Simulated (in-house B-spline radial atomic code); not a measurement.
# Ionising Cf91+ with different functionals

Computed with a radial B-spline atomic code at the basis-set limit: scalar-relativistic (spin-free X2C) Hamiltonian, Fermi nucleus of rms radius 5.84348 fm, spin-polarised at highest spin, spherical fractional occupations for the functionals. The ionisation energy is the difference of two self-consistent energies, [He] 2s2 2p3 → [He] 2s2 2p2, without Breit or QED terms; ε is the level of the shell that loses the electron (its least bound occupied spin orbital). There is no spin-orbit coupling in this Hamiltonian.

Hybrids are left out here: with spherical fractional occupations of an open shell their exact exchange keeps a self-interaction that integer-occupation calculations don't have.

```json
{"method": "LDA VWN5", "rung": "LDA", "ΔSCF (eV)": "32110.4", "-ε(2p) (eV)": "31866.6"}
{"method": "LDA PW92", "rung": "LDA", "ΔSCF (eV)": "32110.4", "-ε(2p) (eV)": "31866.6"}
{"method": "OLYP", "rung": "GGA", "ΔSCF (eV)": "32132.6", "-ε(2p) (eV)": "31890.4"}
{"method": "TPSS", "rung": "meta-GGA", "ΔSCF (eV)": "32127.1", "-ε(2p) (eV)": "31884.1"}
{"method": "r2SCAN", "rung": "meta-GGA", "ΔSCF (eV)": "32145.5", "-ε(2p) (eV)": "31907.8"}
```

**Question.** How do they compare with the NIST value?

**Answer.** NIST lists 30500 eV ± 300 (tabulated theory, ground level to ground level). Errors run from +1610.4 to +1645.5 eV. The correlated functionals all miss on the same side by more than they spread, so the cause is common to them (spin-orbit coupling, Breit-QED terms, multiplet and fine-structure energies, or a listed next ion that isn't the cheapest removal here) and closeness doesn't rank the functionals.

Cost: 5 timed runs behind this took 0.07 to 0.13 s of wall time each (median 0.07 s), on one thread (processor not recorded).
